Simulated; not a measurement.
Reactions of `CC(O)(O)F`.

Computed with an electronic-structure code on PBE0-D4/def2-TZVP structures; ΔE is electronic, products minus reactants. CCSD(T)/CBS adds triple-zeta CCSD(T) − MP2 to the extrapolated MP2 energy (def2 sets, frozen cores). This one scheme is used for every species, atoms too. DFT in def2-TZVPP. B3LYP here is the variant with VWN-RPA as its local correlation; programs differ in this. Open shells (•) are unrestricted, without spin–orbit coupling. Spin–orbit coupling would lower the free atoms: a little for C, F, O. def2 core potentials past Kr. Bonds to Cd are less sure, by a few kJ/mol each and by 10 to 20 or more in all where they break to atoms, as the def2 sets lack core-valence functions. One conformer a species, not always the lowest.

```tsv
reaction	CCSD(T)/CBS(def2) (kcal/mol)
`CC(O)(O)F` → `[CH2]` (triplet) + `OC(O)F`	?
`CC(O)(O)F` + `[SH][Cd][Cl]` → `C[S][Cd][Cl]` + `OC(O)F`	13.5
`CC(O)(O)F` + H₂O → `CC(O)(O)O` + H–F	?
`CC(O)(O)F` + `C=N` → `C=NC(C)(O)F` + H₂O	-0.5
`CC(O)(O)F` + H₂ → `CC(O)O` + H–F	-9.6
`CC(O)(O)F` + `CC` → `CCC(O)(O)F` + CH₄	-0.9
`CC(O)(O)F` + `CCCCCC` → `CCCC(C)CC` + `OC(O)F`	5.7
`CC(O)(O)F` + H₂S → `CC(O)(F)S` + H₂O	4.6
`CC(O)(O)F` → 2 C• + F• + 5 H• + 2 O•	?
`CC(O)(O)F` + `O[SiH3]` → `OC(O)(F)O[SiH3]` + CH₄	1.2
```

**Question.** Fill in the missing values. (An estimate is asked.)

**Answer.** Computed: `CC(O)(O)F` → `[CH2]` (triplet) + `OC(O)F`: +111.5 kcal/mol; `CC(O)(O)F` + H₂O → `CC(O)(O)O` + H–F: +3.5 kcal/mol; `CC(O)(O)F` → 2 C• + F• + 5 H• + 2 O•: +944.5 kcal/mol.

Largest T1 diagnostic: 0.013, for `[SH][Cd][Cl]`.

Wall-clock times of runs on species here (2 to 23 atoms): PBE0-D4/def2-TZVPP single point (21 runs), 0.05 to 6.5 s each on 2 to 4 threads, plus one NVIDIA H100 GPU for 3 of the runs; PBE0-D4/def2-TZVP vibrational analysis (14 runs), 0.15 s to 3.4 min each on 2 to 4 threads. They ran on various AMD EPYC, Arm Neoverse and Intel Xeon processors (where recorded). Some hosts and some GPUs were shared with other jobs. The program was a development build.
